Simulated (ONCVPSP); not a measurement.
PBE ONCV dataset for radium (Ra), scalar-relativistic all-electron reference.

The input file (ONCVPSP 4.0.1):

```
# ATOM AND REFERENCE CONFIGURATION
# atsym  z   nc   nv     iexc    psfile
  Ra 88.00   13    3        4      upf
#
#   n    l    f
    1    0    2.00
    2    0    2.00
    2    1    6.00
    3    0    2.00
    3    1    6.00
    3    2   10.00
    4    0    2.00
    4    1    6.00
    4    2   10.00
    4    3   14.00
    5    0    2.00
    5    1    6.00
    5    2   10.00
    6    0    2.00
    6    1    6.00
    7    0    1.00
#
# PSEUDOPOTENTIAL AND OPTIMIZATION
# lmax
    2
#
#   l,   rc,      ep,       ncon, nbas, qcut
    0    2.60    0.00    3    7    4.70
    1    2.95    0.00    4    8    5.50
    2    2.35    0.45    4    8    4.90
#
# LOCAL POTENTIAL
# lloc, lpopt,  rc(5),   dvloc0
    2    5    2.35    0.00
#
# VANDERBILT-KLEINMAN-BYLANDER PROJECTORs
# l, nproj, debl
    0    2    1.00
    1    2    0.40
    2    0    2.40
#
# MODEL CORE CHARGE
# icmod, fcfact, rcfact
    3    5.75    1.05
#
# LOG DERIVATIVE ANALYSIS
# epsh1, epsh2, depsh
   -3.00    5.00    0.02
#
# OUTPUT GRID
# rlmax, drl
    6.00    0.01
#
# TEST CONFIGURATIONS
# ncnf
    4
# nvcnf
#   n    l    f
    3
    6    0    2.00
    6    1    6.00
    7    0    2.00
#
    3
    6    0    2.00
    6    1    6.00
    7    0    0.00
#
    3
    6    0    2.00
    6    1    6.00
    7    0    1.50
#
    3
    6    0    2.00
    6    1    5.00
    7    0    2.00
#
```

Command:

```bash
oncvpsp.x < Ra.dat > Ra.out
```

The program printed (shortened: citation, most of the input echo, consistency checks and plot data are left out):

```
ONCVPSP  (Optimized Norm-Conservinng Vanderbilt PSeudopotential)
scalar-relativistic version 4.0.1

#   n    l    f        energy (Ha)
    1    0    2.00    -3.8311121E+03
    2    0    2.00    -7.0423353E+02
    2    1    6.00    -5.9309656E+02
    3    0    2.00    -1.7484636E+02
    3    1    6.00    -1.4364068E+02
    3    2   10.00    -1.1478508E+02
    4    0    2.00    -4.3056969E+01
    4    1    6.00    -3.2851826E+01
    4    2   10.00    -2.1977686E+01
    4    3   14.00    -1.0225085E+01
    5    0    2.00    -9.1205005E+00
    5    1    6.00    -6.0762693E+00
    5    2   10.00    -2.7531595E+00
    6    0    2.00    -1.4937163E+00
    6    1    6.00    -8.1570177E-01
    7    0    1.00    -2.8321674E-01

Reference configufation results
  iterations    23
  all-electron total energy (Ha)   -2.49741101D+04

Begin loop to  construct optimized pseudo wave functions
and semi-local pseudopoentials for all angular momenta

Calculating optimized projector #   1

 for l=   0

    Fraction of norm inside rc  0.942912
    Optimizing pswf for qcut=   4.70 a_B^-1,  ecut=  11.04 Ha
    Residual kinetic energy error=  1.49D-06 Ha

    Energy error per electron        Cutoff
         Ha          eV             Ha
         0.01000     0.27211        5.27
         0.00100     0.02721        7.27
         0.00010     0.00272        8.71
         0.00001     0.00027        9.95

Calculating optimized projector #   2

 for l=   0

    Fraction of norm inside rc  0.082495
    Optimizing pswf for qcut=   4.70 a_B^-1,  ecut=  11.04 Ha
    Residual kinetic energy error=  1.63D-06 Ha

    Energy error per electron        Cutoff
         Ha          eV             Ha
         0.01000     0.27211        4.29
         0.00100     0.02721        6.89
         0.00010     0.00272        8.63
         0.00001     0.00027       10.05

WARNING wellstate: negative energy specified for n= 7 l=  1
WARNING scattering state with energy  0.25000000
WARNING will be used for the first projector

   Wellstate for l =  1  n =  8
     eigenvalue =   0.2500
     asymptotic potential =   0.7500
     half-point radius =  8.1383

Calculating optimized projector #   1

 for l=   1

    Fraction of norm inside rc  0.887274
    Optimizing pswf for qcut=   5.51 a_B^-1,  ecut=  15.16 Ha
    Residual kinetic energy error=  1.15D-08 Ha

    Energy error per electron        Cutoff
         Ha          eV             Ha
         0.01000     0.27211        2.94
         0.00100     0.02721        7.59
         0.00010     0.00272        9.77
         0.00001     0.00027       11.34

Calculating optimized projector #   2

 for l=   1

    Fraction of norm inside rc  0.091957
    Optimizing pswf for qcut=   5.51 a_B^-1,  ecut=  15.16 Ha
    Residual kinetic energy error=  3.48D-08 Ha

    Energy error per electron        Cutoff
         Ha          eV             Ha
         0.01000     0.27211        2.68
         0.00100     0.02721        7.45
         0.00010     0.00272       10.11
         0.00001     0.00027       11.91

WARNING wellstate: moderately localized bound state found for n= 6 l=  2
WARNING scattering state with energy  0.05000000
WARNING will be used for the first projector

   Wellstate for l =  2  n =  7
     eigenvalue =   0.0500
     asymptotic potential =   0.5500
     half-point radius = 10.0242

Calculating optimized projector #   1

 for l=   2

    Fraction of norm inside rc  0.099581
    Optimizing pswf for qcut=   4.90 a_B^-1,  ecut=  12.00 Ha
    Residual kinetic energy error=  1.41D-06 Ha

    Energy error per electron        Cutoff
         Ha          eV             Ha
         0.01000     0.27211        2.23
         0.00100     0.02721        3.44
         0.00010     0.00272        7.05
         0.00001     0.00027        9.22

Construct Vanderbilt / Kleinmman-Bylander projectors

B matrix Hermiticity error, ll=   0
   1   2    9.8108E-05

  Orthonormal projector coefficients  2.6508E+00 -7.4594E-01

B matrix Hermiticity error, ll=   1
   1   2   -6.5722E-05

  Orthonormal projector coefficients  1.1775E+00 -4.2326E-01

Model core correction analysis
  based on d2Exc/dn_idn_j

d2excae - all-electron derivatives

   -2.335123D-02   -1.867544D-02   -2.164632D-03
   -1.867530D-02   -2.088169D-02   -5.042694D-03
   -2.162982D-03   -5.038152D-03   -3.254300D-02

d2excps - pseudofunction derivatives with no core correction

   -3.607397D-02   -2.369689D-02   -3.774284D-03
   -2.369819D-02   -2.295394D-02   -5.715147D-03
   -3.773486D-03   -5.710563D-03   -3.284044D-02

rms 2nd derivative error    4.975320E-03

rmatch, rhocmatch    1.4658    2.0669

Teter function model core charge with specified parameters

d2excps - pseudofunction derivatives with core correction

   -2.672824D-02   -2.076519D-02   -2.583955D-03
   -2.076535D-02   -2.197627D-02   -5.313598D-03
   -2.582343D-03   -5.308986D-03   -3.269253D-02

rms 2nd derivative error    1.558437E-03

Pseudoatom total energy  -24.157000

Diagnostic tests using Vanderbilt-Kleinman-Bylander pseudopotentials
  1 or more projectors used as specified by nproj input data

   l    rcore       rmatch      e in        delta e   norm test  slope test

   0   2.6030788   2.6821139  -1.4937163   0.0000048   1.0001238   1.0001231
   0   2.6030788   2.6821139  -0.2832167   0.0000020   1.0000290   1.0000155

   1   2.9515145   3.0411288  -0.8157018  -0.0000001   1.0000725   1.0000753
   1   2.9515145   3.0411288   0.2500000   0.0000053   1.0001224   1.0001224

   2   2.3513737   2.4227665   0.0500000   0.0000022   1.0000011   1.0000011

 Testing for bound ghosts
   n   l    E NL Schr. Eq   E Basis Diag.   E Cutoff

   1   0       -1.493712       -1.493705     28.11
   2   0       -0.283215       -0.271876     28.11

   2   1       -0.815702       -0.815699     34.90

 Testing for highly-localized positive-energy ghosts
       l    <radius>/rc     E Basis Diag.   E Cutoff

Test configuration 0

   n   l     f        eae           eps        diff
   1   0  2.0000-3831.11208771
   2   0  2.0000 -704.23353264
   2   1  6.0000 -593.09655715
   3   0  2.0000 -174.84636500
   3   1  6.0000 -143.64067711
   3   2 10.0000 -114.78508317
   4   0  2.0000  -43.05696922
   4   1  6.0000  -32.85182607
   4   2 10.0000  -21.97768594
   4   3 14.0000  -10.22508493
   5   0  2.0000   -9.12050053
   5   1  6.0000   -6.07626928
   5   2 10.0000   -2.75315950
   6   0  2.0000   -1.49371631   -1.49371152    4.79D-06
   6   1  6.0000   -0.81570177   -0.81570189   -1.28D-07
   7   0  1.0000   -0.28321674   -0.28321469    2.04D-06

    Total energies and differences
      AE_ref= -2.49741101D+04  AE_tst= -2.49741101D+04  dif=  0.00D+00
      PS_ref= -2.41570001D+01  PS_tst= -2.41570001D+01  dif=  3.55D-14
      PSP excitation error= -3.55D-14

Test configuration 1

   n   l     f        eae           eps        diff
   1   0  2.0000-3830.90094581
   2   0  2.0000 -704.02254607
   2   1  6.0000 -592.88558064
   3   0  2.0000 -174.63541542
   3   1  6.0000 -143.42973143
   3   2 10.0000 -114.57413411
   4   0  2.0000  -42.84610549
   4   1  6.0000  -32.64098220
   4   2 10.0000  -21.76685889
   4   3 14.0000  -10.01426514
   5   0  2.0000   -8.90999178
   5   1  6.0000   -5.86590726
   5   2 10.0000   -2.54312686
   6   0  2.0000   -1.28497173   -1.28463602    3.36D-04
   6   1  6.0000   -0.60928112   -0.60928008    1.03D-06
   7   0  2.0000   -0.12059893   -0.12060172   -2.80D-06

    Total energies and differences
      AE_ref= -2.49741101D+04  AE_tst= -2.49743103D+04  dif= -2.00D-01
      PS_ref= -2.41570001D+01  PS_tst= -2.43571652D+01  dif= -2.00D-01
      PSP excitation error=  3.63D-05

Test configuration 2

   n   l     f        eae           eps        diff
   1   0  2.0000-3831.35967005
   2   0  2.0000 -704.48080411
   2   1  6.0000 -593.34380972
   3   0  2.0000 -175.09355671
   3   1  6.0000 -143.88786117
   3   2 10.0000 -115.03227425
   4   0  2.0000  -43.30398702
   4   1  6.0000  -33.09880451
   4   2 10.0000  -22.22463120
   4   3 14.0000  -10.47201574
   5   0  2.0000   -9.36681515
   5   1  6.0000   -6.32229822
   5   2 10.0000   -2.99855427
   6   0  2.0000   -1.73618819   -1.73678417   -5.96D-04
   6   1  6.0000   -1.05320931   -1.05317489    3.44D-05

    Total energies and differences
      AE_ref= -2.49741101D+04  AE_tst= -2.49737372D+04  dif=  3.73D-01
      PS_ref= -2.41570001D+01  PS_tst= -2.37840657D+01  dif=  3.73D-01
      PSP excitation error= -4.62D-05

Test configuration 3

   n   l     f        eae           eps        diff
   1   0  2.0000-3831.00144089
   2   0  2.0000 -704.12298099
   2   1  6.0000 -592.98601152
   3   0  2.0000 -174.73583655
   3   1  6.0000 -143.53015106
   3   2 10.0000 -114.67455501
   4   0  2.0000  -42.94649373
   4   1  6.0000  -32.74136276
   4   2 10.0000  -21.86723292
   4   3 14.0000  -10.11463637
   5   0  2.0000   -9.01024266
   5   1  6.0000   -5.96610098
   5   2 10.0000   -2.64319147
   6   0  2.0000   -1.38455332   -1.38434892    2.04D-04
   6   1  6.0000   -0.70798001   -0.70798059   -5.82D-07
   7   0  1.5000   -0.19930253   -0.19930558   -3.05D-06

    Total energies and differences
      AE_ref= -2.49741101D+04  AE_tst= -2.49742305D+04  dif= -1.20D-01
      PS_ref= -2.41570001D+01  PS_tst= -2.42774261D+01  dif= -1.20D-01
      PSP excitation error=  2.10D-05

Test configuration 4

   n   l     f        eae           eps        diff
   1   0  2.0000-3831.28066228
   2   0  2.0000 -704.39997663
   2   1  6.0000 -593.26320754
   3   0  2.0000 -175.01150023
   3   1  6.0000 -143.80581783
   3   2 10.0000 -114.95023414
   4   0  2.0000  -43.22107728
   4   1  6.0000  -33.01581560
   4   2 10.0000  -22.14155210
   4   3 14.0000  -10.38884097
   5   0  2.0000   -9.28160231
   5   1  6.0000   -6.23665640
   5   2 10.0000   -2.91120887
   6   0  2.0000   -1.62713741   -1.62874550   -1.61D-03
   6   1  5.0000   -0.92753572   -0.92870177   -1.17D-03
   7   0  2.0000   -0.33119006   -0.33124043   -5.04D-05

    Total energies and differences
      AE_ref= -2.49741101D+04  AE_tst= -2.49735459D+04  dif=  5.64D-01
      PS_ref= -2.41570001D+01  PS_tst= -2.35917635D+01  dif=  5.65D-01
      PSP excitation error= -1.06D-03
```

The run took about 3.5 s on one core of a shared server CPU.
